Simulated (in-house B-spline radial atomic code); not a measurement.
Inner levels of mendelevium as electrons are removed. A shift is the extra binding of the orbital against the neutral atom ([Rn] 5f13 7s2). Computed with a B-spline radial code for spherical atoms: non-relativistic Hartree-Fock, average of the configuration, point nuclei.

This level leaves out relativity, spin-orbit splitting included, which matters for heavy ions.

| ion | configuration | shift of 2p (eV) | shift of 2s (eV) | shift of 1s (eV) | radius of 2p (bohr) | radius of 2s (bohr) | radius of 1s (bohr) | Σ<r²> (bohr²) | change of density at nucleus (bohr⁻³) |
| --- | --- | --- | --- | --- | --- | --- | --- | --- | --- |
| Md72+ | [Ar] 3d10 4s1 | 4788.57 | 4765.11 | 4877.92 | 0.052424 | 0.062191 | 0.01496 | 0.48149 | -1354.06 |
| Md73+ | [Ar] 3d10 | 4904.91 | 4878.38 | 5002.24 | 0.052415 | 0.062186 | 0.014959 | 0.39072 | -4659.88 |
| Md74+ | [Ar] 3d9 | 5136.01 | 5105.38 | 5244.22 | 0.052375 | 0.062143 | 0.014959 | 0.37034 | -4402.87 |
| Md75+ | [Ar] 3d8 | 5369.08 | 5334.23 | 5488.5 | 0.052334 | 0.062099 | 0.014959 | 0.35038 | -4142.53 |
| Md76+ | [Ar] 3d7 | 5604.11 | 5564.92 | 5735.08 | 0.052293 | 0.062055 | 0.014959 | 0.33081 | -3878.88 |
| Md77+ | [Ar] 3d6 | 5841.09 | 5797.44 | 5983.95 | 0.052251 | 0.06201 | 0.014959 | 0.31164 | -3611.88 |
| Md78+ | [Ar] 3d5 | 6080.02 | 6031.8 | 6235.11 | 0.052209 | 0.061964 | 0.014959 | 0.29285 | -3341.57 |
| Md79+ | [Ar] 3d4 | 6320.9 | 6267.98 | 6488.57 | 0.052165 | 0.061917 | 0.014959 | 0.27443 | -3067.93 |
| Md80+ | [Ar] 3d3 | 6563.72 | 6505.97 | 6744.32 | 0.052122 | 0.061869 | 0.014959 | 0.25637 | -2790.96 |
| Md81+ | [Ar] 3d2 | 6808.48 | 6745.77 | 7002.37 | 0.052077 | 0.061821 | 0.014959 | 0.23866 | -2510.65 |
| Md82+ | [Ar] 3d1 | 7055.17 | 6987.38 | 7262.7 | 0.052032 | 0.061773 | 0.014959 | 0.2213 | -2227.02 |
| Md83+ | [Ne] 3s2 3p6 | 7303.79 | 7230.79 | 7525.33 | 0.051986 | 0.061723 | 0.014959 | 0.20427 | -1940.04 |
| Md84+ | [Ne] 3s2 3p5 | 7528.87 | 7450.11 | 7783.93 | 0.05198 | 0.061675 | 0.014958 | 0.18198 | -1638.06 |

Time and hardware: 14 timed runs behind this needed 0.03 to 0.15 s of wall time each (median 0.05 s), on one thread (processor not recorded).
